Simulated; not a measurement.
Reactions of `[BH2][SnH2][BH]F`.

Computed with an electronic-structure code on PBE0-D4/def2-TZVP structures; ΔE is electronic, products minus reactants. CBS: MP2 limit from def2 TZ/QZ plus the TZ coupled-cluster correction, frozen cores. This one scheme is used for every species. DFT in def2-TZVPP. def2 core potentials past Kr. For Sn outer-core shells are correlated without core-valence functions, which leaves a few kJ/mol of doubt a bond. Each species was taken in one conformer, which may not be the lowest. Close contacts that the SMILES don't draw, and that count in the energies: Cl···B 2.10 Å in `[BH2][SnH2][CH2]Cl`.

```csv
reaction,PBE-D4 (kJ/mol),CCSD(T)/CBS(def2) (kJ/mol)
`[BH2][SnH2][BH]F` + `[SiH3][SiH3]` → `[BH2][SnH2][SiH2][SiH3]` + `BF`,-51,-55
`[BH2][SnH2][BH]F` + SiH₄ → `F[BH][SnH2][SiH3]` + BH₃,-33,-34
`[BH2][SnH2][BH]F` + SiH₄ → `[BH2][SnH2][SiH3]` + `BF`,-43,-45
`[BH2][SnH2][BH]F` + `NB(F)F` → `FBB(F)F` + `[BH2][SnH2][NH2]`,147,142
`[BH2][SnH2][BH]F` + `CCl` → `[BH2][SnH2][CH2]Cl` + `BF`,-5,-2
`[BH2][SnH2][BH]F` + `NC(=O)S` → `[BH2][SnH2][NH2]` + `O=C(S)BF`,27,12
`[BH2][SnH2][BH]F` + `NC(O)O` → `[BH2][SnH2][OH]` + `NC(O)BF`,-43,-49
`[BH2][SnH2][BH]F` + H₂O → `[BH2][SnH2][OH]` + `BF`,-15,-26
`[BH2][SnH2][BH]F` + `C#C` → `[BH2][SnH2][C]#C` + `BF`,-17,-33
`[BH2][SnH2][BH]F` + NH₃ → `[BH2][SnH2][NH2]` + `BF`,12,-2
```

Largest T1 diagnostic: 0.017, for `O=C(S)BF`.

Wall-clock times of runs on species here (3 to 13 atoms): PBE0-D4/def2-TZVPP single point (22 runs), 0.2 to 3.9 s each; PBE0-D4/def2-TZVP vibrational analysis (21 runs), 0.8 s to 3.2 min each. They ran on 2 to 4 threads of various AMD EPYC, Arm Neoverse and Intel Xeon processors (where recorded). Some hosts were shared, so the times are rough. The program was a development build.
